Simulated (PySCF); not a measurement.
CH9Ge2NO2

The system: CH9Ge2NO2, a small molecule; neutral, singlet. The structure, one conformer, was relaxed in the gas phase by PBE0-D3(BJ)/def2-SVP. No frequency run checks that it is a minimum.

SMILES: C[O][GeH]([NH2])[O][GeH3]

| atom | x (Å) | y (Å) | z (Å) |
| --- | --- | --- | --- |
| Ge1 | 0.854 | 0.392 | -0.693 |
| O2 | -0.170 | -1.047 | -0.871 |
| Ge3 | -0.841 | -2.041 | 0.445 |
| N4 | 2.484 | 0.069 | 0.025 |
| O5 | 0.116 | 1.444 | 0.531 |
| C6 | -1.110 | 2.077 | 0.284 |
| H7 | 0.890 | 1.028 | -2.085 |
| H8 | 0.189 | -2.145 | 1.589 |
| H9 | -1.118 | -3.424 | -0.166 |
| H10 | -2.142 | -1.394 | 0.955 |
| H11 | 2.494 | 0.124 | 1.040 |
| H12 | 2.948 | -0.782 | -0.279 |
| H13 | -1.080 | 2.724 | -0.614 |
| H14 | -1.353 | 2.718 | 1.146 |
| H15 | -1.939 | 1.357 | 0.153 |

Shieldings: GIAO PBE0/pcSseg-1. Shifts are against computed references at the same level: C TMS (σ 184.4 ppm), H TMS (σ 31.27 ppm). Core levels by delta-SCF with SCAN, pcX-2 on the ionised atom and pcseg-1 elsewhere, spin-free X2C; from the vacuum level, for chosen atoms.

Give the shieldings and core levels atom by atom.


```
      atoms        bonded to  σ (ppm)  δ (ppm)  core level (eV)
        Ge1  1 N + 2 O + 1 H   1300.6        -                -
         O2             2 Ge    288.7        -        1s 536.76
        Ge3        1 O + 3 H   1426.1        -                -
         N4       1 Ge + 2 H    244.6        -        1s 404.64
         O5       1 C + 1 Ge    298.6        -        1s 537.55
         C6        1 O + 3 H    130.4     54.0        1s 292.16
         H7             1 Ge    25.99     5.28                -
  H8 H9 H10             1 Ge    26.16     5.11                -
        H11              1 N    30.45     0.81                -
        H12              1 N    31.21     0.06                -
H13 H14 H15              1 C    27.57     3.70                -
```

Values are those of this one static structure, with the three H of a rotating XH3 group averaged; atoms that internal rotation interchanges would show their mean in an NMR spectrum.

Which of O2, O5 holds its core electrons tightest, and by how much against the loosest?

O5 (bonded to 1 C + 1 Ge), by 0.80 eV over O2 (bonded to 2 Ge).

By CAM-B3LYP/def2-SVPD (TDDFT singlets, Tamm-Dancoff triplets, ionisation by delta-SCF), where does absorption start, and what does vertical ionisation take?

The lowest singlet lies at 6.69 eV (f 0.069), the lowest triplet at 6.23 eV; vertical ionisation takes 9.92 eV.

Shieldings and excitations lack spin-orbit coupling, which matters at and next to atoms heavier than Zn.

Time and hardware: 3 timed runs behind this (inputs of 15 atoms) needed 31 s to 5.8 min of wall time each, on one thread of Arm Neoverse V1. For example: PBE0/pcSseg-1 NMR shielding, 31 s; TDDFT CAM-B3LYP/def2-SVPD, 5.8 min. Each time covers all that its run computed. The hosts were shared with other jobs.
